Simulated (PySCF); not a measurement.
**Unknown compound**

Molecular formula: C₆H₉ClO₂. Simulated spectra:

$^{1}$H NMR (500 MHz, computed): δ 3.40 (s, 3H), 3.24 (m, 1H), 1.99 (m, 1H), 1.46 (s, 3H), 1.08 (m, 1H).

$^{13}$C{$^{1}$H} NMR (computed): δ 180.4, 76.4, 61.7, 35.4, 29.8, 23.8.

Fast rotation and ring inversion assumed for equivalent nuclei, single conformer, relativity neglected, in vacuum. Geometry: GFN2-xTB; PBE0/pcSseg-1 with gauge-including orbitals; PySCF 2.14.0 with density-fitted response routines.

References, each an isolated molecule treated in the same way: $^{1}$H, $^{13}$C against TMS.

Q: Which of these isomers gave the spectra?
A. CO[C@@]1(C)C[C@@H]1C(=O)Cl
B. C=C(CCl)OC(=O)CC
C. CC/C(=C/C(=O)Cl)OC
D. CO[C@H]1C[C@@H](C(=O)Cl)C1
E. CO[C@@H]1C[C@]1(C)C(=O)Cl

A: E. 

1. Rings plus π bonds: 2 (1 ring in the answer).
2. 6 carbon signals for 6 carbons: no two carbons are equivalent.
3. Carbon types of the structure: 2 × C, 1 × CH, 1 × CH2, 2 × CH3, which accounts for all hydrogens.
4. δC 180.4: carbonyl carbon.
5. δC 76.4, 35.4, 29.8: three-membered-ring carbon.
6. δC 61.7: methyl carbon bonded to O; deshielded by the electronegative neighbour.
7. δC 23.8: methyl carbon; aliphatic region, no heteroatom directly attached.
8. δH 3.24, 1.99, 1.08: hydrogen on a three-membered-ring carbon.

The others: CO[C@H]1C[C@@H](C(=O)Cl)C1 would give 5 carbon signals, not 6; CO[C@@]1(C)C[C@@H]1C(=O)Cl has carbons computed at 182.1, 76.2, 57.5, 40.0, 31.3, 15.2; CC/C(=C/C(=O)Cl)OC would give 4 signals for carbon-bound and other non-exchanging H, not 5; C=C(CCl)OC(=O)CC has carbons computed at 178.4, 159.7, 112.8, 53.2, 32.1, 10.5, with a different DEPT pattern.

Carbons that carry Cl, above all several Cl atoms, come out too deshielded, partly because spin–orbit coupling is missing. Shifts are as computed. Against solution values, carbons near 30 ppm lie about +3 ppm off and those near 130 ppm about +5 ppm; carbons on Cl a further +6 ppm. Of 1211 compounds with measured shifts, 218 miss one by over three times the rms of a fit or turn the order of signals round; such compounds aren't used in these exercises. No couplings were computed; multiplicities are counted from neighbouring protons, with m where these are inequivalent, close in shift, in a saturated or five-membered ring or joined by F or P, and br s for small geminal =CH2 splittings.

Run times: 5 timed runs behind this (PBE0/pcSseg-1 NMR shielding; inputs of 18 atoms) took 29 s to 2.4 min of wall time each (median 61 s), on one thread of AMD EPYC 9R45 or Arm Neoverse N1 (where recorded). Some hosts were shared with other jobs, which can slow a run.
